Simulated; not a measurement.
`C[SiH2][SiH](C)F` and `C[SiH](F)N[SiH3]` differ in one atom or group.

PBE0-D4/def2-TZVP geometries, multiplicity 1. Each molecule was computed in one conformer, which needn't be the lowest.

```
                                          property  `C[SiH2][SiH](C)F`
                LUMO energy (PBE0/def2-TZVPP) / eV               -0.11
           HOMO–LUMO gap (ωB97M-V/def2-TZVPP) / eV               11.36
             LUMO energy (ωB97M-V/def2-TZVPP) / eV                1.56
size of the dipole moment (ωB97M-V/def2-TZVPP) / D                1.13
    size of the dipole moment (PBE/def2-TZVPP) / D                1.06
               HOMO energy (B3LYP/def2-TZVPP) / eV               -7.56
```

Q: What does the change do to each property? (Best estimate.)

A: The calculation gave: 
```csv
property,`C[SiH](F)N[SiH3]`,shift
LUMO energy (PBE0/def2-TZVPP) / eV,0.22,0.33
HOMO–LUMO gap (ωB97M-V/def2-TZVPP) / eV,12.04,0.68
LUMO energy (ωB97M-V/def2-TZVPP) / eV,1.78,0.22
size of the dipole moment (ωB97M-V/def2-TZVPP) / D,1.54,0.41
size of the dipole moment (PBE/def2-TZVPP) / D,1.49,0.43
HOMO energy (B3LYP/def2-TZVPP) / eV,-7.70,-0.14
```

With PBE0 the HOMO falls by 0.19 eV and the LUMO rises by 0.33 eV, so the gap widens by about 0.52 eV. PBE moves the HOMO by 0.00 eV and ωB97M-V by -0.46 eV. Dipoles are sizes alone; their direction can turn.

B3LYP here is the variant with VWN-RPA as its local correlation; programs differ in this.

Positive LUMOs are unbound, so they and the gaps depend on the basis.

Wall-clock times of runs on species here (13 to 14 atoms): PBE0-D4/def2-TZVPP single point (2 runs), 1.9 to 3.1 s each; B97M-V/def2-TZVPP single point, 4.7 s; wB97M-V/def2-TZVPP single point (2 runs), 6.5 to 12 s each; PBE0-D4/def2-TZVP relaxation (2 runs), 13 to 57 s each; PBE0-D4/def2-TZVP vibrational analysis, 1.8 min. They ran on 4 threads of AMD EPYC 9R45 or Arm Neoverse V2. The hosts were shared, and the program was a development build.
